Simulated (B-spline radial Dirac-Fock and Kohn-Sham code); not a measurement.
The K-LL Auger spectrum of Rn³⁵⁺

System: the Rn³⁵⁺ ion in the configuration 1s2 2s2 2p6 3s2 3p6 3d10 4s2 4p6 4d10 4f5.

Level of theory: ΔSCF Dirac-Fock with Breit, self-energy and vacuum polarisation, finite nucleus, configuration average; a B-spline atomic structure program. The two-hole levels come from diagonalising the Coulomb interaction among the jj configurations; intensities are independent-particle Coulomb rates. Kinetic energies are from the vacuum level. Correlation and solid-state effects are left out. Open outer shells are spectators and are not coupled to the holes. The rates lack the Breit term, which in heavy atoms raises K-L1L1 and K-L1L2. Labels follow the leading weight; the literature often keeps the label of the LS limit.

```tsv
kinetic energy (eV)	J	leading jj holes (weight)	leading LS term (weight)	intensity (%)
60606.4	0	L1L1 (1.00)	¹S0 (1.00)	14.2
61332.9	1	L1L2 (1.00)	³P1 (0.64)	19.9
61383.3	0	L1L2 (1.00)	³P0 (1.00)	3.3
61974.8	0	L2L2 (1.00)	³P0 (0.66)	2.4
64031.6	1	L1L3 (1.00)	¹P1 (0.64)	11.4
64131.1	2	L1L3 (1.00)	³P2 (1.00)	3.1
64749.0	2	L2L3 (1.00)	¹D2 (0.67)	33.8
64779.2	1	L2L3 (1.00)	³P1 (1.00)	0.2
67447.9	0	L3L3 (1.00)	¹S0 (0.66)	1.3
67508.6	2	L3L3 (1.00)	³P2 (0.67)	10.4
```

The strongest line, by its leading LS label ¹D2, lies at 64749.0 eV. The mean weight of the leading component is 1.00 in jj and 0.79 in LS coupling, so jj labels describe these levels better.

Values without a named source are computed, but for edge energies of neutral atoms, which are taken from tables.
